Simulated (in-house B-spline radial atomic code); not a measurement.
Inner levels of bohrium as electrons are removed. A shift is the extra binding of the orbital against the neutral atom ([Rn] 5f14 6d3/2(4) 6d5/2(1) 7s2). The density at the nucleus is averaged over the nuclear charge. Computed with a B-spline radial code for spherical atoms: Dirac-Hartree-Fock, jj configuration that fills j = l - 1/2 first, finite nuclei.

For ions that NIST doesn't list, the configuration is carried over from the isoelectronic series.

A number in brackets counts the electrons of a j subshell.

| ion | configuration | shift of 3s1/2 (eV) | shift of 4s1/2 (eV) | shift of 4p1/2 (eV) | radius of 3s1/2 (bohr) | radius of 4s1/2 (bohr) | radius of 4p1/2 (bohr) | Σ<r²> (bohr²) | change of density at nucleus (bohr⁻³) |
| --- | --- | --- | --- | --- | --- | --- | --- | --- | --- |
| Bh59+ | [Kr] 4d10 4f5/2(2) | 3087.19 | 2802.67 | 2812.49 | 0.11493 | 0.23743 | 0.23245 | 1.7664 | -42942.2 |
| Bh60+ | [Kr] 4d10 4f5/2(1) | 3203.32 | 2898.31 | 2907.09 | 0.11488 | 0.23668 | 0.23166 | 1.6898 | -40294 |
| Bh61+ | [Kr] 4d10 | 3320.75 | 2994.74 | 3002.51 | 0.11482 | 0.23594 | 0.23087 | 1.6151 | -37586.4 |
| Bh62+ | [Kr] 4d3/2(4) 4d5/2(5) | 3431.41 | 3084.67 | 3095.24 | 0.11475 | 0.2353 | 0.23019 | 1.5277 | -34189.8 |
| Bh63+ | [Kr] 4d3/2(4) 4d5/2(4) | 3542.96 | 3175.18 | 3188.57 | 0.11468 | 0.23467 | 0.22951 | 1.4419 | -30741.3 |
| Bh64+ | [Kr] 4d3/2(4) 4d5/2(3) | 3655.39 | 3266.24 | 3282.51 | 0.11461 | 0.23404 | 0.22883 | 1.3575 | -27240.6 |
| Bh65+ | [Kr] 4d3/2(4) 4d5/2(2) | 3768.72 | 3357.88 | 3377.06 | 0.11454 | 0.23341 | 0.22815 | 1.2746 | -23687.5 |
| Bh66+ | [Kr] 4d3/2(4) 4d5/2(1) | 3882.93 | 3450.07 | 3472.21 | 0.11447 | 0.23278 | 0.22747 | 1.1931 | -20082.2 |
| Bh67+ | [Kr] 4d3/2(4) | 3998.02 | 3542.83 | 3567.96 | 0.11439 | 0.23216 | 0.2268 | 1.113 | -16424.7 |
| Bh68+ | [Kr] 4d3/2(3) | 4116.97 | 3637.71 | 3657.97 | 0.11431 | 0.2315 | 0.22608 | 1.0382 | -12306.2 |
| Bh69+ | [Kr] 4d3/2(2) | 4236.82 | 3733.17 | 3748.55 | 0.11422 | 0.23085 | 0.22537 | 0.96474 | -8129.6 |
| Bh70+ | [Kr] 4d3/2(1) | 4357.58 | 3829.2 | 3839.68 | 0.11414 | 0.23019 | 0.22467 | 0.89249 | -3894.8 |
| Bh71+ | [Ar] 3d10 4s2 4p6 | 4479.24 | 3925.81 | 3931.38 | 0.11405 | 0.22954 | 0.22396 | 0.82147 | 398.8 |
| Bh72+ | [Ar] 3d10 4s2 4p1/2(2) 4p3/2(3) | 4594.88 | 4014.56 | 4026.97 | 0.11399 | 0.2289 | 0.2233 | 0.74498 | 5305.5 |
| Bh73+ | [Ar] 3d10 4s2 4p1/2(2) 4p3/2(2) | 4711.21 | 4103.73 | 4123.07 | 0.11392 | 0.22826 | 0.22263 | 0.6695 | 10268.4 |
| Bh74+ | [Ar] 3d10 4s2 4p1/2(2) 4p3/2(1) | 4828.23 | 4193.34 | 4219.65 | 0.11386 | 0.22763 | 0.22197 | 0.59501 | 15287.2 |
| Bh75+ | [Ar] 3d10 4s2 4p1/2(2) | 4945.93 | 4283.38 | 4316.73 | 0.11379 | 0.22699 | 0.22131 | 0.5215 | 20362.1 |

Run times: 18 timed runs behind this needed 0.31 to 2.4 s of wall time each (median 0.42 s), on one thread (processor not recorded).
